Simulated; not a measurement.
Program: an electronic-structure code.

Input file:

```yaml
crystal:
  periodic: [false, false, false]
  atoms:
    - { symbol: B, position_ang: [0.029326, -0.100469, 0.024026] }
    - { symbol: O, position_ang: [-0.025461, 0.123845, 1.363246] }
    - { symbol: H, position_ang: [-0.927826, 0.016171, 1.704] }
    - { symbol: C, position_ang: [1.374719, 0.008468, -0.771633] }
    - { symbol: H, position_ang: [1.609135, -0.942912, -1.266738] }
    - { symbol: H, position_ang: [1.290792, 0.756237, -1.571321] }
    - { symbol: H, position_ang: [2.216242, 0.2814, -0.129043] }
    - { symbol: F, position_ang: [-1.114427, -0.42424, -0.611237] }
basis:
  gaussian: { orbitals: "6-31G*" }
hamiltonian:
  xc: b3lyp
  dispersion: d4
md:
  timestep: 0.5
  n_steps: 25
  ensemble: nve
  temperature: 3000.0
  initial_velocities: maxwell_boltzmann
  seed: 914298
  friction: 0.01
```

Launched with:

```bash
$ dft run input.yaml --threads 1 --pin off --max-ram 2048MiB --backend cpu --events-out ev --progress --plain --runs-dir out
```

**Question.** What happens when this is run?

**Answer.** The program refused the input.

```
Error: invalid value for `md.friction`: only applies to ensemble: nvt_langevin or npt_langevin — drop it or switch ensemble
```

The B3LYP-D4/6-31G* dynamics run behind this (8 atoms in its input) lasted 0.03 s of wall time on one thread of Arm Neoverse V1. The host was shared with other jobs. The program was a development build.
